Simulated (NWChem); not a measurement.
```json
[
 {"": "A", "SMILES": "BrC(Cl)Br", "formula": "CHBr2Cl", "geometry optimised at": "PBE-D3(BJ)/def2-SVP"},
 {"": "B", "SMILES": "[OH][Ga]([SH])[SH]", "formula": "GaH3S2O", "geometry optimised at": "PBE0/def2-SVP"},
 {"": "C", "SMILES": "[NH2][Sc]([NH2])[Cl]", "formula": "ScN2H4Cl", "geometry optimised at": "PBE-D3(BJ)/def2-SVP"},
 {"": "D", "SMILES": "[MgH][SiH3]", "formula": "MgSiH4", "geometry optimised at": "PBE-D3(BJ)/def2-SVP"}
]
```

Q: Rank by dipole moment, lowest first, as NWChem gives it at Hartree-Fock/3-21G. Flexible species stand in one conformer each, which need not be the lowest.

A: D (0.96 D), A (1.46 D), B (3.17 D), C (4.69 D)
